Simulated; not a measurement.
Charge is removed step by step from the 4d5/2 level of U3+, starting from [Kr] 4d(3/2: 4, 5/2: 6) 4f14 5s2 5p6 5d10 5f3 6s2 6p6. All-electron calculation, Dirac Kohn-Sham, PBE, spin-unpolarised, spherical densities, point nucleus; open shells fill j = l - 1/2 first. Program: a radial shooting solver on a logarithmic mesh with Libxc functionals.

\begin{tabular}{lrrr}
removed (e) & E - E(0) (eV) & eigenvalue (eV) & E minus straight line (eV) \\ \hline
0 & 0.000 & -730.33 & 0.000 \\
0.1 & 73.217 & -734.02 & -1.688 \\
0.2 & 146.80 & -737.72 & -3.006 \\
0.3 & 220.76 & -741.45 & -3.952 \\
0.4 & 295.10 & -745.20 & -4.525 \\
0.5 & 369.80 & -748.97 & -4.722 \\
0.6 & 444.89 & -752.76 & -4.541 \\
0.7 & 520.35 & -756.56 & -3.980 \\
0.8 & 596.20 & -760.39 & -3.038 \\
0.9 & 672.43 & -764.24 & -1.712 \\
1 & 749.05 & -768.10 & 0.000 \\
\end{tabular}

Removing the whole electron costs 749.05 eV by Delta-SCF, against 730.33 eV from minus the eigenvalue at the starting occupation. Slater's transition state (half an electron removed) gives 748.97 eV. Integrating minus the eigenvalue over the occupation (Janak's theorem) gives 749.05 eV. The mean slope of the eigenvalue, de/dn, is 37.8 eV per electron.

Run times: 11 timed runs behind this took 0.28 to 0.29 s of wall time each (median 0.28 s), on one thread (processor not recorded).
